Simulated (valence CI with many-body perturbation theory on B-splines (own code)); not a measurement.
Db LXVII in three bases

Computed by valence CI with perturbative core correlation (CI+MBPT): three valence electrons over a frozen Dirac-Fock core [Kr], radial functions for each j: 7 s, 7 p, 8 d, 6 f, 4 g, 1 h, with the one-electron correlation potential Σ1, the two-electron term Σ2, the three-electron term Σ3, Breit, model QED; selected CI, second order for the rest, scaled by the run's own slope (own B-spline code, finite nucleus).

The last digits are not significant, and no measured levels were compared; by estimate large intervals hold to a few tenths of a per cent, small ones and those within an open d or f shell to about a per cent. The list stops below the first excitations out of the core. Only levels of the ground parity were solved; by the run's estimate the other parity begins above the list, which can be wrong where configurations are misplaced.

The reference run has the lowest level (4d3/2^3) J=3/2 and an ionisation energy of 4710.99 eV. Its largest variational space holds 4657 state functions.

Levels are named by their leading jj configuration (3d3/2^4 stands for four electrons in 3d with j = 3/2), which in mixed levels can hold well under half, so a name can repeat and another be missing. Letters in brackets count levels of one name in rising energy.

Changed runs:
A. basis 6 s, 6 p, 5 d, 5 f, 1 g
B. basis 5 s, 5 p, 4 d, 4 f

Excitation energies of the reference run in cm⁻¹, and shifts in cm⁻¹:

```
                    Level  Reference      A      B
(4d3/2^2 4d5/2) J=5/2 [a]     888741   -207   -602
    (4d3/2^2 4d5/2) J=3/2     916075   -174   -267
    (4d3/2^2 4d5/2) J=9/2     941729   +6.7   +188
    (4d3/2^2 4d5/2) J=7/2     945398    -21    +98
    (4d3/2^2 4d5/2) J=1/2     945601    -90    +90
(4d3/2^2 4d5/2) J=5/2 [b]    1072090   +117   +816
    (4d3/2 4d5/2^2) J=7/2    1821690   -226   -613
   Ionisation energy (eV)    4710.99  -0.05  -0.14
```

Cost: 3 timed runs behind this needed 31 to 37 s of wall time each, on one thread of Arm Neoverse V1. The hosts were shared with other jobs, which can slow a run.
